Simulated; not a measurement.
PBE against CCSD(T) for AgCl. Each level is taken at its own relaxed geometries (where no basis is named, def2-TZVP with def2 ECPs; correlated levels with the program's default frozen cores; DFT functionals carry a dispersion term only where D3 is named).

The structure compared is the lowest at CCSD(T) among those that both levels reach and that pass the checks made (modes over 15 cm⁻¹, clear bonding, no singlet with degenerate open orbitals and, where defined, T1 under 0.022 for singlets or 0.03 for open shells and <S²> within 0.1 of the pure value). Its geometry at CCSD(T):

```xyz
2

Ag    -0.6909    -0.6425    -0.6475
Cl     0.6909     0.6425     0.6475
```
Charge 0, spin multiplicity 1.

```csv
quantity,PBE,r2SCAN,r2SCANh,B3LYP (VWN5),PBE0,CAM-B3LYP,MP2,CCSD(T)
mean Cl–Ag bond of the singlet (Å),(withheld),2.273,2.277,2.309,2.286,2.290,2.261,2.289
highest mode of the singlet (cm⁻¹),(withheld),337,337,322,334,338,348,336
```

Problem. Estimate the withheld PBE values from the levels shown.

Solution. 
- mean Cl–Ag bond of the singlet (Å), PBE: 2.283
- highest mode of the singlet (cm⁻¹), PBE: 327

PBE − CCSD(T): mean Cl–Ag bond of the singlet (Å) -0.005; highest mode of the singlet (cm⁻¹) -9.

Singlets are restricted at MP2, CCSD(T). Singlets are unrestricted at PBE, r2SCAN, r2SCANh, B3LYP (VWN5), PBE0, CAM-B3LYP. CCSD(T) started from a stationary point reached with r2SCANh/def2-TZVP with def2 ECPs; MP2 started from a stationary point reached with r2SCANh/def2-TZVP with def2 ECPs. Multiplicity 3 is left out (unconverged or unlike at the two levels, or too high above the lowest end found). Multiplicity 5 is left out (unconverged or unlike at the two levels, or too high above the lowest end found). 

CCSD(T) is a level with limits of its own, so these are differences from it and not errors. Differences are taken before rounding.
Like structures have the same bonds, angles within 12° and torsions within 30°; open shells and d-metal species must also agree within 0.045 Å and 12 % in the top mode, and such a diatomic may not be both longer by over 0.015 Å and stiffer by over 3 % at one level, to screen out the grossest mismatches of electronic state.
Spin–orbit coupling is left out, which matters for heavy atoms.
CCSD(T): Frozen orbitals beyond the core potentials: 5.
Bonds are judged by distance (1.2 times the sum of covalent radii, 1.32 for bridging hydrogen, 1.5 where pieces are held stiffly; atoms across a flat four-ring of two O, N, S or halogen bridges, and doubly bridged s-block atoms, are not joined).
